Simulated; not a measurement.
C2H7BOSi can be A, `B[SiH2]/C=C/O`, or B, `BOC(=C)[SiH3]`.

Calculated with an electronic-structure code (gas phase, PBE0-D4/def2-TZVP geometries, no zero-point term in ΔE). CBS: MP2 limit from def2 TZ/QZ plus the TZ coupled-cluster correction, frozen cores. DFT in def2-TZVPP. B3LYP here is the variant with VWN-RPA as its local correlation; programs differ in this. Each species was taken in one conformer, which may not be the lowest.

Task: Which isomer does CCSD(T)/CBS put lower? Give the gap. (Estimate.)

Result: Computed: B, by 153.2 kJ/mol.

Task: Give E(B) − E(A) in kJ/mol with ωB97M-V, PBE0-D4, B3LYP, B2PLYP, B3LYP-D4, CCSD/def2-TZVPP, MP2/def2-TZVPP. (Estimate.)

Result: the program gave: ωB97M-V -147.8, PBE0-D4 -122.0, B3LYP -162.1, B2PLYP -159.1, B3LYP-D4 -161.9, CCSD/def2-TZVPP -164.0, MP2/def2-TZVPP -141.3. None reverses the order clearly.

Largest T1 diagnostic: 0.014.

From PBE to PBE0 (25 % exact exchange), in def2-TZVPP and without D4, E(B) − E(A) moves by −8.8 kJ/mol. In def2-TZVPP, CCSD(T) changes the Hartree–Fock value by +65.0 kJ/mol (the triples alone add +9.9 kJ/mol) and MP2 changes it by +77.8 kJ/mol.

Wall-clock times of runs on species here (12 atoms): PBE0-D4/def2-TZVPP single point (2 runs), 2.3 to 2.8 s each; CCSD(T)/def2-TZVPP single point (2 runs), 1.9 to 2 min each. They ran on 4 threads of AMD EPYC 7B13 or Arm Neoverse V2. The hosts were shared, so the times are rough. The program was a development build.
